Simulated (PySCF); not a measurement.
Cartesian coordinates in Å; atom numbers follow the order of the lines, from 1:
```xyz
25

Ga   -0.265    0.065   -0.411
S    -0.212    0.356    2.267
H    -0.003    1.691    2.232
H    -1.547    0.502    2.416
C     1.720    0.030   -0.618
C     2.456   -1.173   -0.036
H     2.123    0.969   -0.196
H     1.921    0.107   -1.703
H     3.550   -1.106   -0.164
H     2.267   -1.289    1.044
H     2.135   -2.114   -0.512
C    -1.190    1.785   -0.839
C    -0.378    3.052   -0.594
H    -2.151    1.825   -0.295
H    -1.475    1.727   -1.906
H    -0.920    3.974   -0.865
H    -0.088    3.163    0.466
H     0.563    3.050   -1.169
C    -1.373   -1.597   -0.410
C    -0.951   -2.717    0.537
H    -1.370   -1.972   -1.450
H    -2.422   -1.306   -0.217
H    -1.613   -3.598    0.473
H     0.072   -3.066    0.329
H    -0.959   -2.395    1.593
```

Geometry: PBE0-D3(BJ)/def2-SVP; GIAO shifts from PySCF, gas phase, non-relativistic, averaged over equivalent atoms.

At PBE0/pcSseg-1 (pcSseg-2 on Ga) (274 basis functions):
```tsv
atoms	δ (ppm)
Ga1	560.7
S2	-190.9
H3/H4	1.89
H9/H10/H11/H16/H17/H18/H23/H24/H25	1.20
H7/H8/H14/H15/H21/H22	0.29
C6/C13/C20	14.5
C5/C12/C19	8.0
```

Shifts are taken against calculated references (same method and geometry level): ⁷¹Ga (1817.03 ppm) vs [Ga(H2O)6]3+; ³³S (495.66 ppm) against CS2; TMS for ¹H (31.27 ppm), ¹³C (184.41 ppm).

Problem. What do these become at B3LYP/pcSseg-1 (pcSseg-2 on Ga)?

Solution. 
```json
{"atoms": "Ga1", "δ at B3LYP/pcSseg-1 (pcSseg-2 on Ga)": "582.1", "change": "+21.4"}
{"atoms": "S2", "δ at B3LYP/pcSseg-1 (pcSseg-2 on Ga)": "-176.0", "change": "+14.9"}
{"atoms": "H3/H4", "δ at B3LYP/pcSseg-1 (pcSseg-2 on Ga)": "1.74", "change": "-0.15"}
{"atoms": "H9/H10/H11/H16/H17/H18/H23/H24/H25", "δ at B3LYP/pcSseg-1 (pcSseg-2 on Ga)": "1.23", "change": "+0.03"}
{"atoms": "H7/H8/H14/H15/H21/H22", "δ at B3LYP/pcSseg-1 (pcSseg-2 on Ga)": "0.34", "change": "+0.05"}
{"atoms": "C6/C13/C20", "δ at B3LYP/pcSseg-1 (pcSseg-2 on Ga)": "15.4", "change": "+0.9"}
{"atoms": "C5/C12/C19", "δ at B3LYP/pcSseg-1 (pcSseg-2 on Ga)": "10.1", "change": "+2.1"}
```

Chemical shifts δ = σref − σ; ⁷¹Ga (σ = 1798.95 ppm) against [Ga(H2O)6]3+; CS2 for ³³S (σ = 485.41 ppm); ¹H (σ = 31.38 ppm), ¹³C (σ = 179.24 ppm) vs TMS, all at this level.

The largest change is at Ga1 (Ga bonded to 3 C, S). Cost: 274 basis functions.

Relativistic effects, spin–orbit coupling among them, are left out; they matter for Ga and for the light atoms bonded to it.

Wall time of the runs with 25 atoms in the input: B3LYP/pcSseg-1 Ga:pcSseg-2 NMR shielding, 29 s; PBE0/pcSseg-1 Ga:pcSseg-2 NMR shielding, 38 s. They ran on 2 threads of Intel Xeon 6975P-C. This isn't a like-for-like benchmark. The hosts were shared, so the times are rough.
